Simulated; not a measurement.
`C[NH][SnH]([Cl])[Cl]` + `FC1=CB1` → `[F][SnH]([Cl])[Cl]` + `CNC1=CB1`  (redistribution)

Program: an electronic-structure code. Geometries: PBE0-D4/def2-TZVP. ΔE: electronic, gas phase. CCSD(T)/CBS adds triple-zeta CCSD(T) − MP2 to the extrapolated MP2 energy (def2 sets, frozen cores). Functionals use def2-TZVPP. B3LYP here is the variant with VWN-RPA as its local correlation; programs differ in this. def2 core potentials past Kr. For Sn outer-core shells are correlated without core-valence functions, which leaves a few kJ/mol of doubt a bond. One conformer a species, not always the lowest.

```
             level  ΔE (kcal/mol)
         r2SCAN-D4          -33.1
          B3LYP-D4          -32.4
            B2PLYP          -32.4
             B3LYP          -33.3
           r2SCANh          -33.3
           r2SCAN0          -33.2
SCS-MP2/def2-QZVPP          -31.2
     MP2/CBS(def2)          -31.8
```

Task: What does CCSD(T)/CBS give? (Best estimate.)

Result: The calculation gave: -30.6 kcal/mol. The listed levels differ from it by -2.5, -1.8, -1.8, -2.7, -2.7, -2.6, -0.6, -1.2 kcal/mol.

Largest T1 diagnostic among the species: 0.012.

Leaving LDA and LC-ωPBE aside and taking each functional with its dispersion term where it has one, the values, not all of them listed here, spread over 1.8 kcal/mol, from r2SCAN-D4 to ωB97M-V. The D4 term adds +1.0 kcal/mol with B3LYP and +0.6 kcal/mol with PBE0; it sums over pairs of atoms, weighted by their polarisabilities, and B3LYP, whose exchange is more repulsive, gets the larger term.

CCSD(T)/CBS has its own doubt, a few kJ/mol and more with outer-core shells, so smaller differences from it don't rank the levels.

Wall times of runs on species here (5 to 11 atoms): LC-wPBE/def2-TZVPP single point (2 runs), 0.7 to 3.7 s each on 2 threads; B3LYP-D4/def2-TZVPP single point (4 runs), 0.85 to 6.5 s each on 2 to 4 threads; MP2/def2-QZVPP single point (4 runs), 3.1 to 36 s each on 2 to 4 threads; PBE0-D4/def2-TZVP vibrational analysis (4 runs), 20 s to 3.7 min each on 2 to 4 threads. They ran on AMD EPYC 9R45 or Arm Neoverse V2 (where recorded). Some hosts were shared, so the times are rough. The program was a development build.
